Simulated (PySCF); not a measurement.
Cost against size for one kind of job: GIAO PBE0/pcSseg-1 NMR shielding, non-relativistic, gas phase in PySCF 2.14.0, density-fitted response routines; work: shieldings, ring-centre shieldings, charges and field gradients. Hardware: one thread, Arm Neoverse N1 (aarch64) (shared host). Times come from a shared host and carry two figures at best. Peak memory is the resident size of the whole Python process, interpreter and libraries included.

```json
{"species (SMILES)": "Cc1c(Cl)cnn1[SiH3]", "atoms": "15", "electrons": "76", "basis functions": "185", "SCF cycles": "14", "wall time": "53 s", "peak memory": "0.77 GiB"}
{"species (SMILES)": "[AsH3+][BH2-]c1cccs1", "atoms": "15", "electrons": "86", "basis functions": "190", "SCF cycles": "13", "wall time": "?", "peak memory": "?"}
{"species (SMILES)": "F[C@@H]1[SiH2]C=C[SiH2][C@H]1F", "atoms": "16", "electrons": "78", "basis functions": "190", "SCF cycles": "12", "wall time": "55 s", "peak memory": "0.78 GiB"}
{"species (SMILES)": "C[C@@]1(F)CCC=C(F)C1", "atoms": "19", "electrons": "70", "basis functions": "203", "SCF cycles": "14", "wall time": "71 s", "peak memory": "0.90 GiB"}
{"species (SMILES)": "F[C@@H]1[CH2][GeH2][CH2]C[Si@@H]1F", "atoms": "18", "electrons": "98", "basis functions": "217", "SCF cycles": "11", "wall time": "82 s", "peak memory": "1.1 GiB"}
{"species (SMILES)": "FC(F)[C@@H]1C[CH2][GeH2][SiH2]1", "atoms": "18", "electrons": "98", "basis functions": "217", "SCF cycles": "11", "wall time": "83 s", "peak memory": "0.94 GiB"}
{"species (SMILES)": "[H]/N=C1/CCCC[C@@H]1[GeH2][F]", "atoms": "21", "electrons": "96", "basis functions": "237", "SCF cycles": "13", "wall time": "1.9 min", "peak memory": "1.0 GiB"}
{"species (SMILES)": "CCC[Si@H]1N[Si@@H](OC)N1", "atoms": "23", "electrons": "88", "basis functions": "237", "SCF cycles": "13", "wall time": "97 s", "peak memory": "1.1 GiB"}
{"species (SMILES)": "[F][Ge@@H]1[CH2]C2(CC[NH]1)CC2", "atoms": "21", "electrons": "96", "basis functions": "237", "SCF cycles": "12", "wall time": "1.8 min", "peak memory": "1.1 GiB"}
{"species (SMILES)": "CCC[Si@@H]1NC[Si@H](O)N1", "atoms": "23", "electrons": "88", "basis functions": "237", "SCF cycles": "13", "wall time": "98 s", "peak memory": "1.0 GiB"}
```

Task: Estimate the withheld figures.

Result: `[AsH3+][BH2-]c1cccs1`: 61 s, 0.78 GiB.
